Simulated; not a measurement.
**Molecular dynamics of H4CO2**

Input file:

```yaml
accuracy: low
crystal:
  lattice:
    - [6.534335, 0.0, 0.0]
    - [0.0, 6.534335, 0.0]
    - [0.0, 0.0, 6.534335]
  atoms:
    - { symbol: H, position: [0.05206371, 0.59341946, 0.35493645] }
    - { symbol: H, position: [0.13557539, 0.67087503, 0.35073719] }
    - { symbol: H, position: [0.25251863, 0.30881453, 0.12935828] }
    - { symbol: H, position: [0.27791158, 0.37569824, 0.0404199] }
    - { symbol: H, position: [0.55955613, 0.11505382, -0.07338276] }
    - { symbol: H, position: [0.66980412, 0.10673455, -0.04447574] }
    - { symbol: O, position: [0.75506545, 0.62278186, 1.04339354] }
    - { symbol: C, position: [0.90427125, 0.70906851, 0.93324167] }
    - { symbol: O, position: [0.98604719, 0.62986248, 0.78781028] }
    - { symbol: H, position: [0.73247526, 0.48540222, 0.99145682] }
    - { symbol: H, position: [0.94092048, 0.86112847, 0.99225889] }
    - { symbol: O, position: [0.17388111, 0.02810368, 0.69840789] }
    - { symbol: C, position: [0.21749652, 0.22009194, 0.63981806] }
    - { symbol: O, position: [0.38285569, 0.27663418, 0.5816181] }
    - { symbol: H, position: [0.29595331, -0.05543904, 0.68274491] }
    - { symbol: H, position: [0.08223254, 0.31796929, 0.65402928] }
    - { symbol: O, position: [0.73942576, -0.08504585, 0.5183164] }
    - { symbol: C, position: [0.76566084, 0.05668639, 0.3744332] }
    - { symbol: O, position: [0.9232491, 0.08519855, 0.28135522] }
    - { symbol: H, position: [0.8694864, -0.15448528, 0.54377043] }
    - { symbol: H, position: [0.62497363, 0.14657106, 0.3578998] }
basis:
  ecutwfc: 500.0
kpoints:
  mp_grid: { grid: [1, 1, 1] }
hamiltonian:
  xc: r2scan
  dispersion: d3bj
scf:
  occupations: { method: fermi_dirac, width: 0.02 }
  lower_state_search: "off"
md:
  timestep: 0.5
  n_steps: 80
  ensemble: nvt_langevin
  temperature: 1000.0
  initial_velocities: maxwell_boltzmann
  seed: 639788
  friction: 0.02
```

Command:

```bash
$ dft run input.yaml --threads 1 --pin off --max-ram 3072MiB --backend cpu --events-out ev --progress --plain --runs-dir out
```

It starts from a partly relaxed structure (largest force component 0.19 eV/Å).

Output, in part (step lines):

```
md step     0: t =     0.00 fs  T =   952.4 K  F+E_penalty+E_count = -4355.18503373 eV  E_kin = 2.585200 eV  (9 SCF iters)
md step     1: t =     0.50 fs  T =   956.7 K  F+E_penalty+E_count = -4355.14569486 eV  E_kin = 2.596872 eV  (9 SCF iters)
md step     2: t =     1.00 fs  T =   919.6 K  F+E_penalty+E_count = -4355.03808675 eV  E_kin = 2.496171 eV  (9 SCF iters)
md step     3: t =     1.50 fs  T =   858.9 K  F+E_penalty+E_count = -4354.92266784 eV  E_kin = 2.331425 eV  (8 SCF iters)
md step     4: t =     2.00 fs  T =   904.5 K  F+E_penalty+E_count = -4354.84197495 eV  E_kin = 2.455319 eV  (8 SCF iters)
md step     5: t =     2.50 fs  T =   902.6 K  F+E_penalty+E_count = -4354.79194314 eV  E_kin = 2.450055 eV  (7 SCF iters)
md step     6: t =     3.00 fs  T =   915.5 K  F+E_penalty+E_count = -4354.73751999 eV  E_kin = 2.484996 eV  (6 SCF iters)
md step     7: t =     3.50 fs  T =   918.0 K  F+E_penalty+E_count = -4354.65937876 eV  E_kin = 2.491853 eV  (7 SCF iters)
[... lines left out ...]
md step    80: t =    40.00 fs  T =   920.9 K  F+E_penalty+E_count = -4353.90460413 eV  E_kin = 2.499794 eV  (9 SCF iters)
```

The steps, from the saved trajectory:

```tsv
time (fs)	T (K)	potential energy less start (eV)
0.0	952	0.000
1.0	920	0.147
2.0	905	0.343
3.0	915	0.448
4.0	883	0.630
5.0	786	0.851
6.0	714	1.006
7.0	747	1.015
8.0	751	1.027
9.0	753	1.118
10.0	715	1.129
11.0	815	0.977
12.0	864	0.961
13.0	809	1.012
14.0	827	0.985
15.0	819	0.923
16.0	832	0.834
17.0	855	0.980
18.0	810	1.243
19.0	827	1.216
20.0	759	1.328
21.0	729	1.403
22.0	808	1.448
23.0	816	1.453
24.0	978	1.209
25.0	974	1.062
26.0	885	1.240
27.0	943	1.139
28.0	975	1.097
29.0	890	1.120
30.0	997	1.105
31.0	1036	1.088
32.0	1121	0.957
33.0	973	1.185
34.0	941	1.338
35.0	936	1.231
36.0	991	1.306
37.0	849	1.489
38.0	871	1.497
39.0	918	1.365
40.0	921	1.280
```

The run went to its last step. A run of 0.04 ps of so small a system gives no equilibrium averages. Limits of this set-up: coarse k mesh, low accuracy level.

Mean squared displacements from the first frame to the last, about the centre of mass: H 1.13 Å², O 0.10 Å², C 0.07 Å².

Last frame:

```xyz
21
Lattice="6.5343 0.0000 0.0000 0.0000 6.5343 0.0000 0.0000 0.0000 6.5343" Properties=species:S:1:pos:R:3
H 0.925 4.252 2.220
H 1.079 4.974 2.424
H 0.831 1.615 0.302
H 0.913 2.055 0.850
H 2.301 -0.396 0.854
H 2.372 -0.008 0.250
O 4.848 4.260 7.034
C 5.777 4.639 6.095
O 6.226 3.993 5.162
H 4.361 3.492 6.736
H 6.151 5.693 6.362
O 1.229 0.179 4.564
C 1.651 1.284 3.942
O 2.749 1.610 3.560
H 1.718 -0.677 4.603
H 0.751 1.980 4.121
O 4.473 -0.651 3.449
C 4.860 0.080 2.334
O 6.010 0.058 1.918
H 5.135 -1.208 3.916
H 3.967 0.377 1.821
```

Time of the run: 16 min on 1 thread of Arm Neoverse V1, on a shared host, peak memory 0.56 GiB.
